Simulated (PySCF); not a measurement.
Intended: CH$_{3}$Se, charge -1, singlet, geometry from GFN2-xTB (a state made from the parent by changing its charge) (in this run its highest filled SCF level lies above zero, so its values depend strongly on the basis, on diffuse functions most of all), SVWN5/aug-cc-pVDZ run with PySCF.

The PySCF input:
```python
from pyscf import gto, scf, dft

mol = gto.M(
    atom='''
C 
Se 1 1.943929
H  1 1.087690 2 108.842498
H  1 1.087690 3 110.092559 2 119.222500
H  1 1.087690 4 110.092560 3 -121.555001
''',
    basis='aug-cc-pvdz',
    charge=-1,
    spin=0,
    verbose=4,
)

mf = dft.RKS(mol)
mf.xc = 'lda,vwn'
mf.max_cycles = 200
mf.conv_tol = 1e-2
mf.kernel()
```

The log (banner, timings and long lists left out):

```
PySCF version 2.14.0

[INPUT] verbose = 4
[INPUT] num. atoms = 5
[INPUT] num. electrons = 44
[INPUT] charge = -1
[INPUT] spin (= nelec alpha-beta = 2S) = 0
[INPUT] symmetry False subgroup None
[INPUT] Mole.unit = angstrom
[INPUT] Symbol           X                Y                Z      unit          X                Y                Z       unit  Magmom
[INPUT]  1 C      0.000000000000   0.000000000000   0.000000000000 AA    0.000000000000   0.000000000000   0.000000000000 Bohr   0.0
[INPUT]  2 Se     1.943929000000   0.000000000000   0.000000000000 AA    3.673493415600   0.000000000000   0.000000000000 Bohr   0.0
[INPUT]  3 H     -0.351288807983   0.000000000000   1.029400655472 AA   -0.663839637712   0.000000000000   1.945285311290 Bohr   0.0
[INPUT]  4 H     -0.351288811447  -0.891487118178  -0.514700325602 AA   -0.663839644259  -1.684666496934  -0.972642651612 Bohr   0.0
[INPUT]  5 H     -0.351288787950   0.891487127405  -0.514700325657 AA   -0.663839599857   1.684666514371  -0.972642651716 Bohr   0.0

nuclear repulsion = 86.6380980057335
number of shells = 32
number of NR pGTOs = 154
number of NR cGTOs = 86
basis = aug-cc-pvdz
ecp = {}

******** <class 'pyscf.dft.rks.RKS'> ********
method = RKS
initial guess = minao
damping factor = 0
level_shift factor = 0
DIIS = <class 'pyscf.scf.diis.CDIIS'>
diis_start_cycle = 1
diis_space = 8
diis_damp = 0
SCF conv_tol = 0.01
SCF conv_tol_grad = None
SCF max_cycles = 50
direct_scf = True
direct_scf_tol = 1e-13
XC library pyscf.dft.libxc version 7.1.2
    S. Lehtola, C. Steigemann, M. J. T. Oliveira, and M. A. L. Marques,  SoftwareX 7, 1–5 (2018)
XC functionals = lda,vwn
    P. A. M. Dirac,  Math. Proc. Cambridge Philos. Soc. 26, 376 (1930)
    F. Bloch,  Z. Phys. 57, 545 (1929)
    S. H. Vosko, L. Wilk, and M. Nusair,  Can. J. Phys. 58, 1200 (1980)
radial grids:
    Treutler-Ahlrichs [JCP 102, 346 (1995); DOI:10.1063/1.469408] (M4) radial grids

becke partition: Becke, JCP 88, 2547 (1988); DOI:10.1063/1.454033
pruning grids: <function nwchem_prune>
grids dens level: 3
symmetrized grids: False
atomic radii adjust function: <function treutler_atomic_radii_adjust>
small_rho_cutoff = 0
<class 'pyscf.dft.rks.RKS'> does not have attributes  max_cycles
Set gradient conv threshold to 0.1
Initial guess from minao.
tot grids = 63968
init E= -2436.7010109501
  HOMO = -0.250988942867159  LUMO = -0.062689937401085  gap/eV = 5.12388
cycle= 1 E= -2437.57088065081  delta_E= -0.87  |g|= 0.483  |ddm|= 2.74

WARN: HOMO 0.144805867001693 == LUMO 0.144805901146036

cycle= 2 E= -2436.13261711089  delta_E= 1.44  |g|=  1.5  |ddm|= 55.3
  HOMO = -0.016667173581304  LUMO = 0.106523346167603  gap/eV = 3.35218
cycle= 3 E= -2437.6375385929  delta_E= -1.5  |g|= 0.317  |ddm|= 55.3
  HOMO = 0.0289506658942502  LUMO = 0.104792020879923  gap/eV = 2.06375
cycle= 4 E= -2437.66702859731  delta_E= -0.0295  |g|= 0.132  |ddm|= 0.483
  HOMO = 0.0419116879285065  LUMO = 0.10815923298156  gap/eV = 1.80269
cycle= 5 E= -2437.67197022164  delta_E= -0.00494  |g|= 0.0283  |ddm|= 0.213
  HOMO = 0.0356897117775512  LUMO = 0.105668626565715  gap/eV = 1.90422
Extra cycle  E= -2437.67155108105  delta_E= 0.000419  |g|= 0.0455  |ddm|= 0.0944
converged SCF energy = -2437.67155108105
```

Q: Diagnose this run.

A: mf.max_cycles is no attribute (max_cycle is), and conv_tol is loose. The run ends without an error, but with the wrong result: -2437.67155 Eh against -2437.67224 Eh for the correct input (0.433 kcal/mol). Mend: drop both lines.
```diff
 mf.xc = 'lda,vwn'
-mf.max_cycles = 200
-mf.conv_tol = 1e-2
 mf.kernel()
```
